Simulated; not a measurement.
Ag III, 45 electrons, occupied as [Kr] 4d9. Calculated with a radial shooting solver on a logarithmic mesh with Libxc functionals: non-relativistic Kohn-Sham, BLYP, spin-polarised, spherical densities, point nucleus; open shells are filled with parallel spins first (spin-orbit coupling, left out, can overturn this in heavy ions); relativity is left out, which matters for an element this heavy.

Normalised radial functions P(r) = r R(r), r in bohr:

r,4s up,5s down
0.001891,0.0665,0.0219
0.002522,0.0860,0.0284
0.003337,0.1094,0.0361
0.004451,0.1381,0.0455
0.005936,0.1709,0.0563
0.007854,0.2047,0.0674
0.01048,0.2370,0.0781
0.01397,0.2588,0.0853
0.01849,0.2582,0.0850
0.02466,0.2189,0.0720
0.03262,0.1279,0.0420
0.04351,-0.0262,-0.0089
0.05803,-0.2214,-0.0732
0.07679,-0.3887,-0.1281
0.1024,-0.4310,-0.1413
0.1366,-0.2400,-0.0769
0.1807,0.1588,0.0556
0.2411,0.5729,0.1898
0.3189,0.6399,0.2019
0.4254,0.1649,0.0291
0.5674,-0.6214,-0.2292
0.7507,-1.1522,-0.3399
1.001,-1.1150,-0.1564
1.325,-0.6942,0.2260
1.767,-0.2785,0.5849
2.357,-0.0692,0.7092
3.118,-0.0102,0.5747
4.159,-0.0007,0.3077
5.547,0.0000,0.1007
7.34,0.0000,0.0192

4s up: eigenvalue -110.40 eV, 3 radial nodes at r = 0.0417, 0.163, 0.453 bohr, <r> = 0.939 bohr, 90 % of the charge inside 1.36 bohr. 5s down (empty): eigenvalue -19.975 eV, 4 radial nodes at r = 0.0417, 0.162, 0.440, 1.13 bohr, <r> = 2.64 bohr, 90 % of the charge inside 3.83 bohr.

Cost: the calculation behind this took 0.19 s of wall time on one thread (processor not recorded).
